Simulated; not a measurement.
Results of a calculation; reference values are marked as such.
All-electron atom: Al+ in [Ne] 3s2. Level of theory: scalar-relativistic Kohn-Sham, exchange-only LDA, spin-polarised, spherical densities, finite nucleus; Fermi nuclear charge, rms radius 3.061 fm (a radial shooting solver on a logarithmic mesh with Libxc functionals).

Unscreened Slater integrals over Kohn-Sham orbitals (hartree). They are taken over the spin-up orbitals. Empty in this configuration: 3p.

integral,value
"F0(3s,3s)",0.37638
"F0(3s,2p)",0.50203
"G1(3s,2p)",0.033343
"F0(3s,2s)",0.49996
"G0(3s,2s)",0.026304
"F0(3s,1s)",0.54190
"G0(3s,1s)",0.012006
"F0(3s,3p)",0.33493
"G1(3s,3p)",0.21560
"F0(2p,2p)",1.5259
"F2(2p,2p)",0.69346
"F0(2p,2s)",1.4746
"G1(2p,2s)",0.88137
"F0(2p,1s)",2.1702
"G1(2p,1s)",0.28305
"F0(2p,3p)",0.41703
"F2(2p,3p)",0.057307
"G0(2p,3p)",0.023704
"G2(2p,3p)",0.022348
"F0(2s,2s)",1.4431
"F0(2s,1s)",2.0480
"G0(2s,1s)",0.16059
"F0(2s,3p)",0.41466
"G1(2s,3p)",0.018622
"F0(1s,1s)",7.8047
"F0(1s,3p)",0.44727
"G1(1s,3p)",0.014911
"F0(3p,3p)",0.30506
"F2(3p,3p)",0.15446

The run behind this took 0.1 s of wall time on one thread (processor not recorded).
